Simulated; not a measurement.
Ligand exchange: GaH2Br + CHF2I → GaH2I + CHBrF2

Species: GaH2Br `[GaH2][Br]`, singlet; CHF2I (difluoroiodomethane) `FC(F)I`, singlet; GaH2I `[GaH2][I]`, singlet; CHBrF2 (bromodifluoromethane) `FC(F)Br`, singlet. The partners trade Br for I: Ga–Br and C–I bonds give way to Ga–I and C–Br.

Shapes, held fixed at every level: PBE0-D4/def2-TZVP. Programs: an electronic-structure code. The zero-point and thermal change to 298 K, harmonic and unscaled (PBE0-D4/def2-TZVP), is +0.6 kJ/mol.

Estimate ΔH(298 K) of this reaction.

The highest level, CCSD(T)/def2-TZVPP, gives ΔH(298 K) = -2.4 kJ/mol; the levels span -12.1 to 0.0. That is about zero within the method's error. The column of differences is taken from that level and isn't an error. No measured value is set beside it here. For atoms past krypton def2 sets carry core potentials with scalar relativity. Relativity is left out for Br, Ga unless named. Correlated rows may include outer-core shells of Br, Ga, I, which these sets cover unevenly.

```tsv
level	kind	ΔH(298 K) (kJ/mol)	less CCSD(T)/def2-TZVPP
HF/def2-SVP	Hartree–Fock	-12.1	-9.7
SPW92/def2-TZVPP	LDA	-4.4	-2.0
r2SCAN-D4/def2-TZVPP	meta-GGA	-1.7	+0.7
B3LYP-D4/def2-TZVPP	global hybrid	0.0	+2.4
r2SCAN0-D4/def2-TZVPP	global hybrid	-4.3	-1.9
B2PLYP/def2-TZVPP	double hybrid	-1.5	+0.9
CCSD(T)/def2-TZVPP	coupled cluster or CI	-2.4	0.0
```

Time and hardware: 32 timed runs behind this (inputs of 4 to 5 atoms) took 0.55 to 48 s of wall time each (median 2.3 s), on 2 to 4 threads of Arm Neoverse V1 (where recorded). Of these: CCSD(T)/def2-SVP single point (4 runs), 1.4 to 2.9 s each; PBE0-D4/def2-TZVP vibrational analysis (4 runs), 22 to 48 s each. This isn't a like-for-like benchmark. Some hosts were shared, and the program was a development build.
